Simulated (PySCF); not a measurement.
# One molecule, a ladder of functionals, a line

Molecule: `N[SiH2]C#CCF`, C$_{3}$H$_{6}$FNSi.

Structure with atom numbers: `[NH2:1][SiH2:2][C:3]#[C:4][CH2:5][F:6]`. Hydrogens are named by the atom that carries them.

GIAO shieldings (ppm, equivalent atoms averaged) in PySCF 2.14.0 with density-fitted response routines on the PBE0-D3(BJ)/def2-SVP geometry, basis pcSseg-1, gas phase, non-relativistic:

| functional | exact exchange (%) | σ(Si2) | σ(C4) | σ(C5) | σ(F6) |
| --- | --- | --- | --- | --- | --- |
| BLYP | 0 | 393.5 | 70.7 | 100.1 | 406.9 |
| BP86 | 0 | 400.0 | 74.0 | 105.1 | 412.2 |
| PBE | 0 | 400.5 | 74.0 | 105.5 | 411.1 |
| B3LYP | 20 | 404.3 | 73.6 | 106.6 | 417.9 |
| PBE0 | 25 | 414.0 | 77.5 | 112.9 | 423.2 |
| BHandHLYP | 50 | 421.2 | 77.6 | 115.0 | 430.1 |
| HF | 100 | 452.4 | 84.8 | 128.2 | 445.6 |

Q: Fit each shielding as a line in the percentage of exact exchange.

A: σ(Si2) = 397.3 + 0.54 x (rms 3.1 ppm); σ(C4) = 72.8 + 0.12 x (rms 1.4 ppm); σ(C5) = 103.7 + 0.24 x (rms 2.2 ppm); σ(F6) = 411.0 + 0.36 x (rms 2.1 ppm). The functionals also differ in their semilocal parts, which the line can't hold; Hartree–Fock has no correlation at all.

Q: What does the line predict for mPW1PW91 (25 %), and what does the run give?

A: σ(Si2): 410.8 predicted, 412.7 computed; σ(C4): 75.8 predicted, 77.0 computed; σ(C5): 109.7 predicted, 112.1 computed; σ(F6): 420.0 predicted, 422.5 computed ppm.

Timing: 8 timed runs behind this (inputs of 12 atoms) took 5.6 to 16 s of wall time each (median 11 s), on one thread of Arm Neoverse V1. Of these: HF/pcSseg-1 NMR shielding, 5.6 s; BHandHLYP/pcSseg-1 NMR shielding, 11 s; mPW1PW91/pcSseg-1 NMR shielding, 11 s; B3LYP/pcSseg-1 NMR shielding, 11 s; BP86/pcSseg-1 NMR shielding, 16 s; BLYP/pcSseg-1 NMR shielding, 16 s. Each time covers all that its run computed. The hosts were shared, so the times are rough.
